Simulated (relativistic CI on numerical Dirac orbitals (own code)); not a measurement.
# Line list: Forbidden lines, Fm48+

Method of calculation: Dirac-Coulomb-Breit CI, separate exchange-only KLI orbitals for each configuration, a model potential for QED, unscaled Slater integrals (own radial code, finite nucleus).

Configurations in the expansion (outside the closed core [Ar] 3d10 4p6 4d10): 4s2 4f6, 4s2 4f5 5s, 4s2 4f5 5p, 4s 4f7, 4s2 4f5 6s. Levels of other configurations are missing.

```tsv
λ vac (nm)	Lower	Upper	Type	A (s⁻¹)	log gf
39.170	4s2 4f6 5D_1 [2]	4s2 4f6 5D_2 [18]	M1	6.32e+03	-6.14
43.548	4s2 4f6 3H_6 [4]	4s2 4f6 3K_7 [29]	M1	3.12e+03	-5.88
47.510	4s2 4f6 7F_2 [3]	4s2 4f6 5G_2 [22]	M1	6.75e+04	-4.94
47.541	4s2 4f6 3H_6 [4]	4s2 4f6 3H_6 [24]	M1	9.95e+02	-6.36
49.228	4s2 4f6 7F_2 [3]	4s2 4f6 3F_3 [20]	M1	3.34e+03	-6.07
50.147	4s2 4f6 7F_3 [5]	4s2 4f6 5G_3 [27]	M1	2.99e+04	-5.10
51.824	4s2 4f6 7F_3 [5]	4s2 4f6 3G_4 [25]	M1	2.41e+04	-5.06
52.597	4s2 4f6 7F_2 [3]	4s2 4f6 5D_2 [18]	M1	2.01e+04	-5.38
53.520	4s2 4f6 5G_5 [7]	4s2 4f6 5I_6 [30]	M1	3.19e+04	-4.75
54.376	4s2 4f6 5D_1 [2]	4s2 4f6 7F_2 [9]	M1	1.84e+05	-4.39
54.927	4s2 4f6 7F_3 [5]	4s2 4f6 5G_2 [22]	M1	8.43e+04	-4.72
54.994	4s2 4f6 3H_6 [4]	4s2 4f6 3H_5 [17]	M1	8.11e+04	-4.39
55.626	4s2 4f6 5G_4 [6]	4s2 4f6 5G_3 [27]	M1	1.12e+05	-4.44
55.907	4s2 4f6 5G_4 [6]	4s2 4f6 3H_5 [26]	M1	4.98e+04	-4.59
55.999	4s2 4f6 5G_5 [7]	4s2 4f6 3I_6 [28]	M1	4.03e+04	-4.61
57.235	4s2 4f6 7F_3 [5]	4s2 4f6 3F_3 [20]	M1	2.70e+04	-5.03
60.044	4s2 4f6 5D_1 [2]	4s2 4f6 7F_0 [8]	M1	3.07e+05	-4.78
60.243	4s2 4f6 3H_6 [4]	4s2 4f6 7F_5 [15]	M1	1.74e+03	-5.98
61.122	4s2 4f6 5G_5 [7]	4s2 4f6 3H_6 [24]	M1	3.18e+03	-5.64
61.841	4s2 4f6 7F_3 [5]	4s2 4f6 5D_2 [18]	M1	3.43e+04	-5.01
62.373	4s2 4f6 3H_6 [4]	4s2 4f6 5L_7 [14]	M1	7.64e+04	-4.17
62.398	4s2 4f6 7F_2 [3]	4s2 4f6 7F_1 [12]	M1	1.38e+05	-4.62
63.680	4s2 4f6 5G_4 [6]	4s2 4f6 5H_4 [21]	M1	1.71e+04	-5.03
65.515	4s2 4f6 5G_5 [7]	4s2 4f6 5H_4 [21]	M1	8.68e+03	-5.30
68.875	4s2 4f6 7F_2 [3]	4s2 4f6 7F_3 [11]	M1	7.12e+04	-4.45
71.503	4s2 4f6 3P_0 [1]	4s2 4f6 5D_1 [2]	M1	1.07e+05	-4.61
73.254	4s2 4f6 7F_3 [5]	4s2 4f6 7F_4 [13]	M1	3.37e+04	-4.61
74.019	4s2 4f6 5G_5 [7]	4s2 4f6 3H_5 [17]	M1	9.55e+03	-5.06
75.517	4s2 4f6 3H_6 [4]	4s2 4f6 5G_6 [10]	M1	9.45e+04	-3.98
80.870	4s2 4f6 5G_4 [6]	4s2 4f6 7F_5 [15]	M1	1.73e+04	-4.73
83.853	4s2 4f6 5G_5 [7]	4s2 4f6 7F_5 [15]	M1	5.96e+04	-4.16
84.226	4s2 4f6 7F_2 [3]	4s2 4f6 7F_2 [9]	M1	1.71e+04	-5.04
85.566	4s2 4f6 5G_4 [6]	4s2 4f6 7F_4 [13]	M1	4.09e+04	-4.39
85.638	4s2 4f6 7F_3 [5]	4s2 4f6 7F_3 [11]	M1	3.03e+04	-4.63
88.913	4s2 4f6 5G_5 [7]	4s2 4f6 7F_4 [13]	M1	4.50e+03	-5.32
102.96	4s2 4f6 5G_4 [6]	4s2 4f6 7F_3 [11]	M1	2.26e+03	-5.60
107.65	4s2 4f6 5G_6 [10]	4s2 4f6 3I_6 [28]	M1	3.84e+03	-5.06
108.99	4s2 4f6 7F_2 [9]	4s2 4f6 5G_2 [22]	M1	6.70e+03	-5.22
116.71	4s2 4f6 5G_5 [7]	4s2 4f6 5G_6 [10]	M1	3.26e+03	-5.06
128.33	4s2 4f6 5G_6 [10]	4s2 4f6 3H_6 [24]	M1	5.63e+03	-4.74
131.25	4s2 4f6 7F_3 [11]	4s2 4f6 3G_4 [25]	M1	4.72e+03	-4.96
136.39	4s2 4f6 5L_7 [14]	4s2 4f6 3L_8 [31]	M1	1.58e+03	-5.13
144.28	4s2 4f6 5L_7 [14]	4s2 4f6 3K_7 [29]	M1	1.54e+03	-5.14
153.43	4s2 4f6 5D_1 [2]	4s2 4f6 7F_2 [3]	M1	9.87e+03	-4.76
161.29	4s2 4f6 7F_4 [13]	4s2 4f6 3H_5 [26]	M1	3.07e+03	-4.88
```

Terms are leading LS components. Brackets give the number of a level in order of energy, since labels repeat. The list gives strong lines, with weight on those to low levels, among the lowest 200 of 2909 levels, so that lines to higher ones, which can be the strongest, are missing. Levels whose partners in the same complex of configurations lie outside the list can be far off, and so can their lines. Rates are taken at the computed energies, electric ones in the length gauge.

At this charge energies of transitions that change n are usually good to better than 1 %, and those within a shell (Δn = 0) to a few per cent.

LS names give the leading component of a level, which can be under half, so a name can repeat, a term be missing and a line seem to break the LS rules.

The calculation behind this took 1.7 s on one thread (processor not recorded).
